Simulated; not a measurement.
Ionisation ladder of silver, from Ag I to Ag IV. Each ion is in the ground configuration listed by NIST, and IE = E(next ion) - E(this ion). Calculated with a radial shooting solver on a logarithmic mesh with Libxc functionals: scalar-relativistic Kohn-Sham, LDA (Slater exchange, Perdew-Wang correlation), spin-unpolarised, spherical densities, finite nucleus; Fermi nuclear charge, rms radius 4.5454 fm.

species  configuration  E (hartree)  IE, Delta-SCF (eV)  -e(HOMO) (eV)  HOMO  <r> HOMO (bohr)  IE, NIST (eV)       kind  error (eV)
Ag I     [Kr] 4d10 5s1  -5311.02522               8.095          4.713    5s             3.11          7.576       exp.      +0.519
Ag II        [Kr] 4d10  -5310.72774              22.385         15.920    4d             1.39         21.484       exp.      +0.901
Ag III        [Kr] 4d9  -5309.90510              36.439         29.151    4d             1.31           34.8  semi-emp.      +1.639
Ag IV         [Kr] 4d8  -5308.56601              51.934         43.973    4d             1.25             49     theory      +2.934

Reference values: NIST Atomic Spectra Database (exp. = measured, semi-emp. = semi-empirical, theory = theoretical value adopted there). The ionisation energy per charge of the ion left behind rises most, in proportion, at Ag II ([Kr] 4d10), from 8.095 to 11.193 eV. Against the entries that are not theoretical the mean signed error is +5.2 % and the largest +6.8 %. Spin polarisation and multiplet splitting are left out, so open shells lie too high by an amount that depends on their filling.

Beside tabulated values, note that spin-unpolarised runs miss the spin-polarisation part of the exchange energy of open shells.

Timing: 5 timed runs behind this took 0.12 to 5.6 s of wall time each (median 0.13 s), on one thread (processor not recorded).
